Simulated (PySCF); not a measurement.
C4H13N2Si, charge -1, singlet, geometry from GFN2-xTB (a state made from the parent by changing its charge) (in this run its highest filled SCF level lies above zero, so its values depend strongly on the basis, on diffuse functions most of all); B97-1/STO-3G in PySCF.

The PySCF input:
```python
from pyscf import gto, scf, dft

mol = gto.Mole()
mol.atom = '''
    C    -1.423567   -0.503172   -1.293340
    C    -1.120094    0.245837    0.005731
    C    -2.005970    1.510717    0.061400
    C    -1.497658   -0.659112    1.201540
    N     0.257154    0.633807    0.026085
    Si    1.625942   -0.479946   -0.273901
    N     2.988032   -0.227228    0.616039
    H    -1.112889    0.100930   -2.141874
    H    -0.866675   -1.433595   -1.316085
    H    -2.490315   -0.719590   -1.375582
    H    -3.064857    1.252471    0.015216
    H    -1.822239    2.058772    0.985322
    H    -1.764796    2.164013   -0.775022
    H    -0.850447   -1.531720    1.197305
    H    -2.539522   -0.979842    1.148123
    H    -1.341150   -0.125125    2.138715
    H     0.443138    1.172681    0.862379
    H     1.166179   -1.874552    0.053350
    H     1.593371   -0.443603   -1.785937
    H     3.454457    0.666731    0.481853
'''
mol.basis = 'sto-3g'
mol.charge = -1
mol.spin = 0
mol.verbose = 4
mol.build()

mf = dft.RKS(mol)
mf.xc = 'b97-1'
mf.kernel()
mf.analyze()
```

It wrote (shortened):

```
PySCF version 2.14.0

[INPUT] verbose = 4
[INPUT] num. atoms = 20
[INPUT] num. electrons = 66
[INPUT] charge = -1
[INPUT] spin (= nelec alpha-beta = 2S) = 0
[INPUT] symmetry False subgroup None
[INPUT] Mole.unit = angstrom
[INPUT] Symbol           X                Y                Z      unit          X                Y                Z       unit  Magmom
[...]
nuclear repulsion = 397.496707812783
number of shells = 36
number of NR pGTOs = 156
number of NR cGTOs = 52
basis = sto-3g
ecp = {}

******** <class 'pyscf.dft.rks.RKS'> ********
method = RKS
initial guess = minao
damping factor = 0
level_shift factor = 0
DIIS = <class 'pyscf.scf.diis.CDIIS'>
diis_start_cycle = 1
diis_space = 8
diis_damp = 0
SCF conv_tol = 1e-09
SCF conv_tol_grad = None
SCF max_cycles = 50
direct_scf = True
direct_scf_tol = 1e-13
XC library pyscf.dft.libxc version 7.1.2
    S. Lehtola, C. Steigemann, M. J. T. Oliveira, and M. A. L. Marques,  SoftwareX 7, 1–5 (2018)
XC functionals = b97-1
    F. A. Hamprecht, A. J. Cohen, D. J. Tozer, and N. C. Handy,  J. Chem. Phys. 109, 6264 (1998)
radial grids:
    Treutler-Ahlrichs [JCP 102, 346 (1995); DOI:10.1063/1.469408] (M4) radial grids

becke partition: Becke, JCP 88, 2547 (1988); DOI:10.1063/1.454033
pruning grids: <function nwchem_prune>
grids dens level: 3
symmetrized grids: False
atomic radii adjust function: <function treutler_atomic_radii_adjust>
small_rho_cutoff = 0
Set gradient conv threshold to 3.16228e-05
Initial guess from minao.
tot grids = 230960
init E= -552.824858381731
[...]
cycle= 1 E= -552.058214001493  delta_E= 0.767  |g|= 0.793  |ddm|= 5.36
[...]
cycle= 2 E= -551.508961341045  delta_E= 0.549  |g|=  1.6  |ddm|= 3.76
[...]
cycle= 3 E= -552.273116310964  delta_E= -0.764  |g|= 0.259  |ddm|= 2.88
[...]
cycle= 4 E= -552.293301906548  delta_E= -0.0202  |g|= 0.0871  |ddm|= 0.562
[...]
cycle= 5 E= -552.295665604132  delta_E= -0.00236  |g|= 0.0132  |ddm|= 0.142
[...]
cycle= 6 E= -552.295728299527  delta_E= -6.27e-05  |g|= 0.00284  |ddm|= 0.0248
[...]
cycle= 7 E= -552.295731097558  delta_E= -2.8e-06  |g|= 0.000346  |ddm|= 0.00531
[...]
cycle= 8 E= -552.295731148012  delta_E= -5.05e-08  |g|= 6.33e-05  |ddm|= 0.000736
[...]
cycle= 9 E= -552.295731149444  delta_E= -1.43e-09  |g|= 1.81e-05  |ddm|= 0.00012
[...]
cycle= 10 E= -552.295731149546  delta_E= -1.02e-10  |g|= 4.14e-06  |ddm|= 3.44e-05
[...]
Extra cycle  E= -552.295731149546  delta_E= 4.55e-13  |g|= 4.45e-06  |ddm|= 1.38e-05
converged SCF energy = -552.295731149546
**** SCF Summaries ****
Total Energy =                        -552.295731149545645
Nuclear Repulsion Energy =             397.496707812782631
One-electron Energy =                -1562.418335716100046
Two-electron Energy =                  612.625896753771826
Two-electron Coulomb Energy =          674.599835489303359
DFT Exchange-Correlation Energy =      -61.973938735531490
HOMO-LUMO gap [eV] =                     7.605971840749664
**** MO energy ****
[...]
 ** Mulliken pop on meta-lowdin orthogonal AOs  **
 ** Mulliken pop  **
 ** Mulliken atomic charges  **
charge of    0C =     -0.14546
charge of    1C =      0.11573
charge of    2C =     -0.14727
charge of    3C =     -0.16106
charge of    4N =     -0.41784
charge of    5Si =      0.57211
charge of    6N =     -0.68799
charge of    7H =      0.04137
charge of    8H =      0.04645
charge of    9H =      0.02130
charge of   10H =      0.02045
charge of   11H =      0.02771
charge of   12H =      0.03485
charge of   13H =      0.04528
charge of   14H =      0.01816
charge of   15H =      0.02683
charge of   16H =      0.07144
charge of   17H =     -0.22575
charge of   18H =     -0.25009
charge of   19H =     -0.00622

WARN: System has nonzero charge -1; the dipole moment is origin-dependent.
Location of origin: [0. 0. 0.]

Dipole moment(X, Y, Z, Debye): -8.80111,  1.65363, -0.53406
```
